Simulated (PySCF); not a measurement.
## One Si site, 4 surroundings

Gas-phase molecules, one conformer each, optimised by PBE0-D3(BJ)/def2-SVP. No frequency run checks that these structures are minima. Shifts by GIAO PBE0/pcSseg-1 or PBE0/pcSseg-2 against computed TMS. Core levels by delta-SCF with SCAN, pcX-2 on the ionised atom and pcseg-1 elsewhere, spin-free X2C (2p3/2 is the spin-free 2p value less a third of a first-order spin-orbit splitting); from the vacuum level. Excitations by CAM-B3LYP/def2-SVPD.

Q: Order these by the shift of Si (ppm), lowest first.
A. C[Si](C)(C)F (Si bonded to 3 C + 1 F)
B. C[Si](F)(N[SiH3])N[SiH3] (Si bonded to 1 C + 1 F + 2 N)
C. F[Si](N[SiH3])(N[SiH3])N[SiH3] (Si bonded to 1 F + 3 N)
D. C[Si](C)(F)N[SiH3] (Si bonded to 2 C + 1 F + 1 N)

A: C (-42.2), B (-12.8), D (14), A (38.9).

Q: Give the other values.

A: 
| structure (SMILES) | Si bonded to | shift of Si (ppm) | core level of Si (eV) | lowest singlet (eV) |
| --- | --- | --- | --- | --- |
| C[Si](C)(C)F | 3 C + 1 F | 38.9 | 107.12 | 8.21 |
| F[Si](N[SiH3])(N[SiH3])N[SiH3] | 1 F + 3 N | -42.2 | 108.00 | 6.82 |
| C[Si](F)(N[SiH3])N[SiH3] | 1 C + 1 F + 2 N | -12.8 | 107.71 | 6.64 |
| C[Si](C)(F)N[SiH3] | 2 C + 1 F + 1 N | 14.0 | 107.38 | 6.69 |

Time and hardware: 12 timed runs behind this (inputs of 14 to 20 atoms) took 14 s to 4.5 min of wall time each (median 40 s), on one thread of various AMD EPYC, Arm Neoverse and Intel Xeon processors. The hosts were shared, so the times are rough.
